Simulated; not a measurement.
Results of a calculation; reference values are marked as such.
Neutral nobelium, 102 electrons, occupied as [Rn] 5f14 7s2.

Code: a radial shooting solver on a logarithmic mesh with Libxc functionals. Model: scalar-relativistic Kohn-Sham, BLYP, spin-unpolarised, spherical densities, finite nucleus; Fermi nuclear charge, rms radius 5.9 fm (estimated from 0.836 A^(1/3) + 0.57 fm).

Energy parts (hartree):
part                       energy
total                 -36543.0674
kinetic                45159.4537
electron-nucleus      -94539.0199
Hartree                13409.4257
exchange-correlation    -572.9269

Orbitals (lengths in bohr, moments of r in powers of bohr; r(90%) holds 90 % of the orbital's charge):
| orbital | occ. | eigenvalue (hartree) | r(90%) |
|---|---|---|---|
| 1s | 2 | -5510.532 | 0.0218 |
| 2s | 2 | -1073.629 | 0.0765 |
| 2p | 6 | -854.7383 | 0.0770 |
| 3s | 2 | -279.5662 | 0.186 |
| 3p | 6 | -220.1858 | 0.199 |
| 3d | 10 | -176.6858 | 0.188 |
| 4s | 2 | -75.18028 | 0.386 |
| 4p | 6 | -55.87229 | 0.426 |
| 4d | 10 | -39.29514 | 0.450 |
| 4f | 14 | -22.74550 | 0.451 |
| 5s | 2 | -17.33990 | 0.768 |
| 5p | 6 | -11.10612 | 0.882 |
| 5d | 10 | -5.37694 | 1.04 |
| 6s | 2 | -2.33151 | 1.72 |
| 6p | 6 | -0.93498 | 2.29 |
| 5f | 14 | -0.20484 | 1.72 |
| 7s | 2 | -0.14887 | 5.63 |

The highest occupied level is 7s at -4.051 eV. The density falls to 0.001 e/bohr^3 at r = 4.94 bohr.

Run on one thread of a shared host, so times are rough (Intel(R) Xeon(R) Platinum 8488C): 0.2 s of CPU time, 0.22 s wall, 16 iterations on 2440 mesh points.
